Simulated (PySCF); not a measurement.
PySCF input file for C3H7FOSi, SMILES O=CC[SiH2]CF, r2SCAN/def2-TZVP. Geometry optimised at PBE0-D3(BJ)/def2-SVP. This is a generated structure with no PubChem entry under its InChIKey; it may be hypothetical. The values are those of a single conformer.

```python
import numpy as np
from pyscf import gto, scf, dft, lo
from pyscf.data import radii
from pyscf.prop.polarizability import rks as pol

mol = gto.M(
    atom='''
    O     2.55629583    1.29649898   -0.11852199
    C     1.80735674    0.70272142    0.61054205
    C     1.33687970   -0.69862576    0.39463375
    Si   -0.32580595   -0.76520396   -0.53190831
    C    -1.63136014    0.24669744    0.40976006
    F    -2.84420257    0.14305541   -0.23912327
    H     1.37962849    1.20609049    1.52000523
    H     1.20112610   -1.21694371    1.35821935
    H     2.07059735   -1.24353665   -0.22067153
    H    -0.77224150   -2.18630380   -0.61375067
    H    -0.16003567   -0.20628833   -1.90328852
    H    -1.34400706    1.31240022    0.46913482
    H    -1.74358575   -0.11681184    1.44773769
    ''',
    basis='def2-TZVP',
    charge=0,
    spin=0,
    max_memory=1600,
    verbose=4,
)
mf = dft.RKS(mol, xc='r2scan').density_fit(auxbasis='def2-universal-jkfit')
mf.grids.level = 4
mf.conv_tol = 1e-10
mf.max_cycle = 100
mf.kernel()
mf.analyze()

# [left out here: the lines that compute and print the populations, bond orders and multipoles]
```

Log of the run:

```
PySCF version 2.14.0

[INPUT] verbose = 4
[INPUT] num. atoms = 13
[INPUT] num. electrons = 56
[INPUT] charge = 0
[INPUT] spin (= nelec alpha-beta = 2S) = 0
[INPUT] symmetry False subgroup None
[INPUT] Mole.unit = angstrom
[INPUT] Symbol           X                Y                Z      unit          X                Y                Z       unit  Magmom
[INPUT]  1 O      2.556295830000   1.296498980000  -0.118521990000 AA    4.830699012068   2.450027992978  -0.223974100838 Bohr   0.0
[INPUT]  2 C      1.807356740000   0.702721420000   0.610542050000 AA    3.415409247987   1.327951025665   1.153757262031 Bohr   0.0
[INPUT]  3 C      1.336879700000  -0.698625760000   0.394633750000 AA    2.526336494491  -1.320211349966   0.745749707010 Bohr   0.0
[INPUT]  4 Si    -0.325805950000  -0.765203960000  -0.531908310000 AA   -0.615684015254  -1.446025913833  -1.005161029280 Bohr   0.0
[INPUT]  5 C     -1.631360140000   0.246697440000   0.409760060000 AA   -3.082823875132   0.466190597231   0.774334290185 Bohr   0.0
[INPUT]  6 F     -2.844202570000   0.143055410000  -0.239123270000 AA   -5.374763900084   0.270335545537  -0.451877490310 Bohr   0.0
[INPUT]  7 H      1.379628490000   1.206090490000   1.520005230000 AA    2.607119999747   2.279180707542   2.872393592607 Bohr   0.0
[INPUT]  8 H      1.201126100000  -1.216943710000   1.358219350000 AA    2.269799370067  -2.299690320912   2.566662588585 Bohr   0.0
[INPUT]  9 H      2.070597350000  -1.243536650000  -0.220671530000 AA    3.912861905750  -2.349943694359  -0.417008755189 Bohr   0.0
[INPUT] 10 H     -0.772241500000  -2.186303800000  -0.613750670000 AA   -1.459324937023  -4.131515407096  -1.159820675068 Bohr   0.0
[INPUT] 11 H     -0.160035670000  -0.206288330000  -1.903288520000 AA   -0.302423586461  -0.389828446394  -3.596694038829 Bohr   0.0
[INPUT] 12 H     -1.344007060000   1.312400220000   0.469134820000 AA   -2.539805252882   2.480076981619   0.886536325297 Bohr   0.0
[...]
MO #222 energy= 7.32599695981573   occ= 0
MO #223 energy= 7.37936866895874   occ= 0
MO #224 energy= 8.41339887692337   occ= 0
MO #225 energy= 8.43265209994625   occ= 0
MO #226 energy= 8.84847615878271   occ= 0
MO #227 energy= 8.86170957502663   occ= 0
MO #228 energy= 9.1037382539359    occ= 0
MO #229 energy= 11.4056359682296   occ= 0
MO #230 energy= 22.218438993682    occ= 0
MO #231 energy= 22.2952178010026   occ= 0
MO #232 energy= 22.7620634103442   occ= 0
MO #233 energy= 43.8047491492627   occ= 0
MO #234 energy= 57.1620324022569   occ= 0
 ** Mulliken pop on meta-lowdin orthogonal AOs  **
 ** Mulliken pop  **
pop of  0 O 1s            1.99995
pop of  0 O 2s            1.68582
pop of  0 O 3s            0.00924
pop of  0 O 4s            0.00047
pop of  0 O 5s            0.00005
pop of  0 O 2px           1.39680
pop of  0 O 2py           1.70587
pop of  0 O 2pz           1.56480
pop of  0 O 3px           0.00166
pop of  0 O 3py           0.00505
pop of  0 O 3pz           0.00397
pop of  0 O 4px           0.00006
pop of  0 O 4py           0.00019
pop of  0 O 4pz           0.00010
pop of  0 O 3dxy          0.00333
pop of  0 O 3dyz          0.00330
pop of  0 O 3dz^2         0.00186
pop of  0 O 3dxz          0.00427
pop of  0 O 3dx2-y2       0.00190
pop of  0 O 4dxy          0.00021
pop of  0 O 4dyz          0.00018
pop of  0 O 4dz^2         0.00007
pop of  0 O 4dxz          0.00028
pop of  0 O 4dx2-y2       0.00005
pop of  0 O 4f-3          0.00014
pop of  0 O 4f-2          0.00044
pop of  0 O 4f-1          0.00012
pop of  0 O 4f+0          0.00013
pop of  0 O 4f+1          0.00012
pop of  0 O 4f+2          0.00011
pop of  0 O 4f+3          0.00007
pop of  1 C 1s            1.99991
pop of  1 C 2s            0.97551
pop of  1 C 3s            0.00839
pop of  1 C 4s            0.00060
pop of  1 C 5s            0.00018
pop of  1 C 2px           0.81082
pop of  1 C 2py           0.95362
pop of  1 C 2pz           0.92644
pop of  1 C 3px           0.00661
pop of  1 C 3py           0.00911
pop of  1 C 3pz           0.00756
pop of  1 C 4px           0.00056
pop of  1 C 4py           0.00048
pop of  1 C 4pz           0.00085
pop of  1 C 3dxy          0.00181
pop of  1 C 3dyz          0.00180
pop of  1 C 3dz^2         0.00277
pop of  1 C 3dxz          0.00227
pop of  1 C 3dx2-y2       0.00265
pop of  1 C 4dxy          0.00032
pop of  1 C 4dyz          0.00041
pop of  1 C 4dz^2         0.00027
pop of  1 C 4dxz          0.00014
pop of  1 C 4dx2-y2       0.00029
pop of  1 C 4f-3          0.00043
pop of  1 C 4f-2          0.00106
pop of  1 C 4f-1          0.00047
pop of  1 C 4f+0          0.00029
pop of  1 C 4f+1          0.00066
pop of  1 C 4f+2          0.00018
pop of  1 C 4f+3          0.00039
pop of  2 C 1s            1.99991
pop of  2 C 2s            1.08018
pop of  2 C 3s            0.00191
pop of  2 C 4s            0.00293
pop of  2 C 5s            0.00022
pop of  2 C 2px           1.19143
pop of  2 C 2py           1.05769
pop of  2 C 2pz           1.14077
pop of  2 C 3px           0.00219
pop of  2 C 3py           0.00264
pop of  2 C 3pz           0.00223
pop of  2 C 4px           0.00105
pop of  2 C 4py           0.00088
pop of  2 C 4pz           0.00089
pop of  2 C 3dxy          0.00051
pop of  2 C 3dyz          0.00077
pop of  2 C 3dz^2         0.00081
pop of  2 C 3dxz          0.00108
pop of  2 C 3dx2-y2       0.00109
pop of  2 C 4dxy          0.00053
pop of  2 C 4dyz          0.00047
pop of  2 C 4dz^2         0.00019
pop of  2 C 4dxz          0.00037
pop of  2 C 4dx2-y2       0.00021
pop of  2 C 4f-3          0.00022
pop of  2 C 4f-2          0.00043
pop of  2 C 4f-1          0.00067
pop of  2 C 4f+0          0.00028
pop of  2 C 4f+1          0.00003
pop of  2 C 4f+2          0.00046
pop of  2 C 4f+3          0.00031
pop of  3 Si 1s           1.99998
pop of  3 Si 2s           1.99976
pop of  3 Si 3s           1.04924
pop of  3 Si 4s           0.00302
pop of  3 Si 5s           0.00016
pop of  3 Si 2px          1.99989
pop of  3 Si 2py          1.99989
pop of  3 Si 2pz          1.99989
pop of  3 Si 3px          0.63956
pop of  3 Si 3py          0.81046
pop of  3 Si 3pz          0.78216
pop of  3 Si 4px          0.00953
pop of  3 Si 4py          0.00791
pop of  3 Si 4pz          0.00810
pop of  3 Si 5px          0.00090
pop of  3 Si 5py          0.00050
pop of  3 Si 5pz          0.00046
pop of  3 Si 6px          0.00006
pop of  3 Si 6py          0.00004
pop of  3 Si 6pz          0.00005
pop of  3 Si 3dxy         0.00386
pop of  3 Si 3dyz         0.00434
pop of  3 Si 3dz^2        0.00622
pop of  3 Si 3dxz         0.00586
pop of  3 Si 3dx2-y2      0.00549
pop of  3 Si 4dxy         0.00191
pop of  3 Si 4dyz         0.00106
pop of  3 Si 4dz^2        0.00261
pop of  3 Si 4dxz         0.00115
pop of  3 Si 4dx2-y2      0.00213
pop of  3 Si 4f-3         0.00039
pop of  3 Si 4f-2         0.00016
pop of  3 Si 4f-1         0.00045
pop of  3 Si 4f+0         0.00060
pop of  3 Si 4f+1         0.00013
pop of  3 Si 4f+2         0.00037
pop of  3 Si 4f+3         0.00049
pop of  4 C 1s            1.99991
pop of  4 C 2s            1.06389
pop of  4 C 3s            0.00365
pop of  4 C 4s            0.00209
pop of  4 C 5s            0.00018
pop of  4 C 2px           0.82007
pop of  4 C 2py           1.16558
pop of  4 C 2pz           1.06181
pop of  4 C 3px           0.00598
pop of  4 C 3py           0.00306
pop of  4 C 3pz           0.00352
pop of  4 C 4px           0.00078
pop of  4 C 4py           0.00075
pop of  4 C 4pz           0.00067
pop of  4 C 3dxy          0.00414
pop of  4 C 3dyz          0.00166
pop of  4 C 3dz^2         0.00250
pop of  4 C 3dxz          0.00317
pop of  4 C 3dx2-y2       0.00151
pop of  4 C 4dxy          0.00023
pop of  4 C 4dyz          0.00010
pop of  4 C 4dz^2         0.00026
pop of  4 C 4dxz          0.00039
pop of  4 C 4dx2-y2       0.00053
pop of  4 C 4f-3          0.00031
pop of  4 C 4f-2          0.00022
pop of  4 C 4f-1          0.00051
pop of  4 C 4f+0          0.00050
pop of  4 C 4f+1          0.00015
pop of  4 C 4f+2          0.00029
pop of  4 C 4f+3          0.00044
pop of  5 F 1s            1.99996
pop of  5 F 2s            1.84826
pop of  5 F 3s            0.00411
pop of  5 F 4s            0.00044
pop of  5 F 5s            0.00002
pop of  5 F 2px           1.61581
pop of  5 F 2py           1.95990
pop of  5 F 2pz           1.86475
pop of  5 F 3px           0.00148
pop of  5 F 3py           0.00345
pop of  5 F 3pz           0.00334
pop of  5 F 4px           0.00022
pop of  5 F 4py           0.00021
pop of  5 F 4pz           0.00025
pop of  5 F 3dxy          0.00090
pop of  5 F 3dyz          0.00023
pop of  5 F 3dz^2         0.00065
pop of  5 F 3dxz          0.00214
pop of  5 F 3dx2-y2       0.00183
pop of  5 F 4dxy          0.00008
pop of  5 F 4dyz          0.00002
pop of  5 F 4dz^2         0.00006
pop of  5 F 4dxz          0.00022
pop of  5 F 4dx2-y2       0.00020
pop of  5 F 4f-3          0.00003
pop of  5 F 4f-2          0.00002
pop of  5 F 4f-1          0.00000
pop of  5 F 4f+0          0.00003
pop of  5 F 4f+1          0.00004
pop of  5 F 4f+2          0.00008
pop of  5 F 4f+3          0.00005
pop of  6 H 1s            0.92905
pop of  6 H 2s            0.00578
pop of  6 H 3s            0.00298
pop of  6 H 2px           0.00016
pop of  6 H 2py           0.00070
pop of  6 H 2pz           0.00067
pop of  7 H 1s            0.85469
pop of  7 H 2s            0.00432
pop of  7 H 3s            0.00227
pop of  7 H 2px           0.00021
pop of  7 H 2py           0.00023
pop of  7 H 2pz           0.00048
pop of  8 H 1s            0.84041
pop of  8 H 2s            0.00521
pop of  8 H 3s            0.00252
pop of  8 H 2px           0.00041
pop of  8 H 2py           0.00016
pop of  8 H 2pz           0.00024
pop of  9 H 1s            1.08322
pop of  9 H 2s            0.00367
pop of  9 H 3s            0.00046
pop of  9 H 2px           0.00042
pop of  9 H 2py           0.00326
pop of  9 H 2pz           0.00004
pop of  10 H 1s           1.07995
pop of  10 H 2s           0.00403
pop of  10 H 3s           0.00046
pop of  10 H 2px          0.00010
pop of  10 H 2py          0.00059
pop of  10 H 2pz          0.00311
pop of  11 H 1s           0.87119
pop of  11 H 2s           0.00473
pop of  11 H 3s           0.00253
pop of  11 H 2px          0.00021
pop of  11 H 2py          0.00089
pop of  11 H 2pz          0.00019
pop of  12 H 1s           0.87462
pop of  12 H 2s           0.00479
pop of  12 H 3s           0.00250
pop of  12 H 2px          0.00028
pop of  12 H 2py          0.00026
pop of  12 H 2pz          0.00074
 [note: PySCF takes these on meta-Lowdin orbitals]
 ** Mulliken atomic charges  **
charge of    0O =     -0.39062
charge of    1C =      0.28311
charge of    2C =     -0.49336
charge of    3Si =      0.65124
charge of    4C =     -0.14887
charge of    5F =     -0.30879
charge of    6H =      0.06066
charge of    7H =      0.13780
charge of    8H =      0.15106
charge of    9H =     -0.09107
charge of   10H =     -0.08825
charge of   11H =      0.12027
charge of   12H =      0.11681
Dipole moment(X, Y, Z, Debye): -0.30392, -1.64588,  2.11830
Mulliken charges [-0.2935  0.1262 -0.2729  0.2592 -0.0664 -0.2362  0.0514  0.1233  0.1291
 -0.0235 -0.0066  0.1101  0.0998] spin [0. 0. 0. 0. 0. 0. 0. 0. 0. 0. 0. 0. 0.]
lowdin charges [ 0.1192 -0.3373 -0.3662  0.341  -0.4603  0.0854  0.1058  0.1542  0.1604
 -0.0238 -0.0207  0.1219  0.1202] spin [0. 0. 0. 0. 0. 0. 0. 0. 0. 0. 0. 0. 0.]
meta_lowdin charges [-0.3906  0.2831 -0.4934  0.6512 -0.1489 -0.3088  0.0607  0.1378  0.1511
 -0.0911 -0.0883  0.1203  0.1168] spin [0. 0. 0. 0. 0. 0. 0. 0. 0. 0. 0. 0. 0.]
IAO charges [-0.3987  0.2716 -0.6095  0.8055 -0.2434 -0.3182  0.085   0.1666  0.1819
 -0.1187 -0.1152  0.1483  0.1449] spin [0. 0. 0. 0. 0. 0. 0. 0. 0. 0. 0. 0. 0.]
bond order O1-C2: Mayer 2.067, Wiberg (Lowdin) 2.764
bond order O1-C3: Mayer -0.035, Wiberg (Lowdin) 0.206
bond order C2-C3: Mayer 0.949, Wiberg (Lowdin) 1.341
bond order C2-Si4: Mayer 0.057, Wiberg (Lowdin) 0.186
bond order C3-Si4: Mayer 0.901, Wiberg (Lowdin) 1.070
bond order Si4-C5: Mayer 0.970, Wiberg (Lowdin) 1.139
bond order Si4-F6: Mayer 0.034, Wiberg (Lowdin) 0.127
bond order C5-F6: Mayer 0.942, Wiberg (Lowdin) 1.674
bond order C2-H7: Mayer 0.957, Wiberg (Lowdin) 0.862
bond order C3-H8: Mayer 0.922, Wiberg (Lowdin) 0.826
bond order C3-H9: Mayer 0.923, Wiberg (Lowdin) 0.824
bond order Si4-H10: Mayer 0.952, Wiberg (Lowdin) 0.911
bond order Si4-H11: Mayer 0.958, Wiberg (Lowdin) 0.916
bond order C5-H12: Mayer 0.939, Wiberg (Lowdin) 0.894
bond order C5-H13: Mayer 0.937, Wiberg (Lowdin) 0.895
dipole / D [-0.3039 -1.6459  2.1183] traceless quadrupole (Buckingham) / D A [[-12.1984  -8.5618   0.9122]
 [ -8.5618   3.7619   1.351 ]
 [  0.9122   1.351    8.4366]]
ESP charges [-0.4503  0.5149 -0.5653  0.4009 -0.0636 -0.2036 -0.0285  0.1625  0.2
 -0.0863 -0.0668  0.0956  0.0904]
Isotropic polarizability 66.603428013
Polarizability anisotropy 9.1682348995
 [note: in bohr^3; this printed anisotropy uses only the diagonal elements, so it depends on the axes. With the off-diagonal ones (xy 5.90, xz -1.35, yz 3.06) the rotation-invariant anisotropy is larger]
```

The calculation finished and met its thresholds.

Cost: roughly 5 core-minutes.
